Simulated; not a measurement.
The californium ion Cf55+, configuration [Kr] 4d7. Method: non-relativistic Kohn-Sham, LDA (Slater exchange, Perdew-Wang correlation), spin-unpolarised, spherical densities, point nucleus; relativity is left out, which matters for an element this heavy; computed with a radial shooting solver on a logarithmic mesh with Libxc functionals.

Normalised radial functions P(r) = r R(r), r in bohr:

```
   r/bohr * 3d (the largest magnitude, 2.91, reaches the edge; | marks zero)
 0.001106 *
 0.001429 *
 0.001845 *
 0.002365 *
 0.003055 *
 0.003946 *
 0.005097 *
 0.006584 *
 0.008505 |*
  0.01099 |*
  0.01419 | *
  0.01833 |   *
  0.02368 |      *
  0.03035 |           *
   0.0392 |                  *
  0.05063 |                            *
  0.06541 |                                        *
  0.08449 |                                                  *
   0.1091 |                                                      *
    0.141 |                                                *
   0.1821 |                                  *
   0.2352 |                  *
   0.3039 |      *
   0.3925 | *
    0.503 *
   0.6498 *
   0.8394 *
    1.084 *
    1.401 *
```

3d: eigenvalue -7135.4 eV, 0 radial nodes, <r> = 0.129 bohr, 90 % of the charge inside 0.197 bohr.

Timing: the run behind this took 0.08 s (wall time) on one thread (processor not recorded).
